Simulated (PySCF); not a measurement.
From one molecule to another.

First species: C2H13N2PSi2.
Z-matrix (Å and degrees, GFN2-xTB geometry), rows numbered from 1:
```
C 
P   1  1.8489
C   2  1.8509  1  102.13
N   2  1.5568  1  117.35  3   129.72
N   2  1.6644  1  106.86  3  -111.08
Si  5  1.7616  2  111.91  1  -134.52
Si  5  1.7357  2  120.94  1    39.10
H   1  1.0898  2  107.50  3   173.26
H   1  1.0868  2  113.11  3    51.77
H   1  1.0908  2  108.07  3   -69.67
H   3  1.0860  2  112.95  1   -55.57
H   3  1.0897  2  107.25  1  -176.54
H   3  1.0904  2  108.64  1    66.04
H   4  1.0093  2  114.41  1   -63.40
H   6  1.4561  5  110.26  2    66.68
H   6  1.4671  5  102.41  2  -176.30
H   6  1.4569  5  108.66  2   -59.91
H   7  1.4685  5  110.63  2   -77.65
H   7  1.4675  5  109.84  2    42.59
H   7  1.4569  5  105.80  2   161.55
```

Second species: trans-1,4-dimethylcyclohexane, C₈H₁₆.
SMILES: `C[C@H]1CC[C@H](C)CC1`

Levels: PBE0/pcSseg-1 for HOMO energy, LUMO energy and HOMO–LUMO gap. Geometries: GFN2-xTB. Each species is one conformer at its optimised geometry, gas phase, non-relativistic unless stated; the electronic structure was computed with PySCF and density fitting.

The conformers computed, where there is a choice (atom-mapped SMILES and torsion angles):
- `[CH3:1][P:2]([CH3:3])(=[NH:4])[N:5]([SiH3:6])[SiH3:7]`: C1–P2–N5–Si6 -135°

The conformers of `C[C@H]1CC[C@H](C)CC1` aren't listed.

Values for the first species:

* HOMO energy: -6.40 eV
* LUMO energy: 0.22 eV
* HOMO–LUMO gap: 6.62 eV

Problem. Estimate the same properties for the second species, and the change in each.

Solution. 
```tsv
property	first	second	second less first
HOMO energy	-6.40 eV	-8.15 eV	-1.75 eV
LUMO energy	0.22 eV	1.62 eV	+1.40 eV
HOMO–LUMO gap	6.62 eV	9.77 eV	+3.15 eV
```

Run times: of two timed runs behind this (PBE0/pcSseg-1 NMR shielding; inputs of 20 to 24 atoms), the shorter needed 37 s of wall time and the longer 57 s, on one thread of Arm Neoverse V2 (where recorded). Some hosts were shared with other jobs.
